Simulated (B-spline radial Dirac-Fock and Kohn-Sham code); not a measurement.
Kohn-Sham estimates against Dirac-Fock for the levels of Fr⁴¹⁺

System: francium as Fr⁴¹⁺, configuration [Kr] 4d10.

The density-functional columns are spherical, spin-unpolarised Dirac-Kohn-Sham results without Breit or QED terms: −ε is minus the orbital energy of the initial state and ΔSCF the difference of two total energies. The reference in the last column comes from Dirac-Fock ΔSCF + Breit + QED. All numbers are from a B-spline atomic structure program, in eV; a selection of levels is shown. The Kohn-Sham columns are given as differences from the reference. For the 1s level of heavy atoms much of the gap between ΔSCF and the reference is the Breit and QED part, -606.6 eV here; for other levels the error of the functional can be larger.

| level | LDA −ε − DF | LDA ΔSCF − DF | Dirac-Fock |
| --- | --- | --- | --- |
| K (1s) | -133.2 | +598.6 | 102924.0 |
| L1 (2s) | -208.1 | -46.7 | 20445.3 |
| L2 (2p1/2) | -143.7 | +58.4 | 19703.9 |
| L3 (2p3/2) | -174.6 | -7.1 | 16830.3 |
| M1 (3s) | -125.4 | -60.4 | 6436.1 |
| M2 (3p1/2) | -102.3 | -33.5 | 6106.3 |
| M3 (3p3/2) | -101.1 | -38.7 | 5436.9 |
| M4 (3d3/2) | -76.5 | -4.8 | 4915.0 |
| M5 (3d5/2) | -78.6 | -9.0 | 4777.7 |
| N1 (4s) | -65.0 | -30.7 | 2749.4 |
| N2 (4p1/2) | -52.4 | -17.7 | 2600.9 |
| N3 (4p3/2) | -52.6 | -20.4 | 2398.4 |
| N4 (4d3/2) | -30.9 | +2.2 | 2159.8 |
| N5 (4d5/2) | -31.7 | +0.8 | 2119.3 |

For the outermost level NIST gives 2119 ± 4 eV (theoretical); the differences from it are LDA −ε -31.40, LDA ΔSCF +1.12, Dirac-Fock +0.31 eV.

Values without a named source are computed, but for edge energies of neutral atoms, which are taken from tables.
